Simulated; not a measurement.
Results of a calculation; reference values are marked as such.
Cu10+, configuration [Ne] 3s1 3p6 3d(3/2: 2, 5/2: 0) (not the ground configuration). Code: a radial shooting solver on a logarithmic mesh with Libxc functionals. Model: Dirac Kohn-Sham, BLYP, spin-unpolarised, spherical densities, finite nucleus; Fermi nuclear charge, rms radius 3.8823 fm.

Normalised radial functions P(r) = r R(r) (large component), r in bohr:

| r | 3p1/2 |
|---|---|
| 0.004781 | 0.0089 |
| 0.006029 | 0.0133 |
| 0.007543 | 0.0196 |
| 0.009437 | 0.0289 |
| 0.0119 | 0.0431 |
| 0.01489 | 0.0631 |
| 0.01863 | 0.0918 |
| 0.02349 | 0.1336 |
| 0.02939 | 0.1892 |
| 0.03677 | 0.2626 |
| 0.04637 | 0.3590 |
| 0.05801 | 0.4691 |
| 0.07258 | 0.5867 |
| 0.09153 | 0.6954 |
| 0.1145 | 0.7546 |
| 0.1433 | 0.7254 |
| 0.1807 | 0.5553 |
| 0.226 | 0.2313 |
| 0.2828 | -0.2284 |
| 0.3538 | -0.7390 |
| 0.4461 | -1.1755 |
| 0.5582 | -1.3647 |
| 0.6983 | -1.2616 |
| 0.8806 | -0.9196 |
| 1.102 | -0.5285 |
| 1.378 | -0.2288 |
| 1.738 | -0.0674 |
| 2.175 | -0.0133 |

3p1/2: eigenvalue -318.50 eV, 1 radial node at r = 0.255 bohr, <r> = 0.646 bohr, 90 % of the charge inside 0.969 bohr.

Cost: the run behind this took 0.08 s of wall time on one thread (processor not recorded).
